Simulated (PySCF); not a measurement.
Bond dissociation energies of 2,2,2-trifluoroethylhydrazine

Molecule: 2,2,2-trifluoroethylhydrazine, `NNCC(F)(F)F` (C2H5F3N2). Coordinates in Å; atoms count from 1 in this order:
```
N    -1.6385   -0.6720   -0.6391
N    -0.3704   -1.1293   -0.2828
C     0.7243   -0.2030   -0.3201
C     0.7151    0.8680    0.7534
F     1.7992    1.6429    0.6763
F     0.6865    0.3256    1.9755
F    -0.3598    1.6695    0.6560
H    -1.8239    0.2819   -0.3291
H    -1.7436   -0.7133   -1.6501
H    -0.4151   -1.6261    0.6023
H     1.6754   -0.7482   -0.2038
H     0.7565    0.3039   -1.2977
```

Level of theory: M06-2X/def2-TZVP single points in PySCF, grid level 3; every species was optimised with PBE0-D3(BJ)/def2-SVP. Zero-point and thermal terms (298.15 K, 1 bar) come from unscaled GFN2-xTB harmonic frequencies, with soft modes damped to free rotors in the entropy. These were taken at the GFN2-xTB minima.

```tsv
bond	r / Å	radicals	BDE(298 K) / kcal/mol	BDFE / kcal/mol	D₀ / kcal/mol	Dₑ / kcal/mol
N1–N2	1.394	NH2• + [NH]CC(F)(F)F	69.0	56.1	67.2	75.2
N2–C3	1.435	[NH]N + [CH2]C(F)(F)F	69.8	55.6	68.4	74.9
N2–H	1.016	N[N]CC(F)(F)F + H•	79.6	70.9	78.0	86.6
N1–H	1.020	[NH]NCC(F)(F)F + H•	82.1	73.5	80.6	88.9
C3–H	1.102	NN[CH]C(F)(F)F + H•	91.1	81.7	89.2	98.2
C3–C4	1.516	[CH2]NN + F[C](F)F	92.3	78.2	91.1	95.9
```

Homolysis to relaxed radicals in the gas phase; the table need not hold every single bond outside rings.

Lowest value: N1–N2 (69.0 kcal/mol); highest value: C3–C4 (92.3 kcal/mol).

Caveats: the order of N1–N2 and N2–C3, of C3–H and C3–C4 is undecided: the gaps lie inside the method's error (some 10 kJ/mol, one structure a species).

Time and hardware: the PySCF run behind this (12 atoms in its input) took 14 min of wall time on one thread of Arm Neoverse V2, with a peak memory of 0.72 GiB. The host was shared with other jobs, which can slow a run.
